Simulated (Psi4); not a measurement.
Here is a job for Psi4.
```
memory 2 GB

molecule {
0 3
  Se   -0.00000000   -0.00000000   -1.08303360
  Se    0.00000000    0.00000000    1.08303360
}

set basis sto-3g
set reference uks

energy('b3lyp')
print_variables()
```

Task: What does this run give for the nuclear repulsion energy, number of basis functions, total energy?

Result: 
| Item | Result |
|---|---|
| nuclear repulsion energy | 282.4145 Eh |
| number of basis functions | 36 |
| total energy | -4749.7264 Eh |

These values belong to the state on which the SCF converged, which isn't shown to be the lowest.
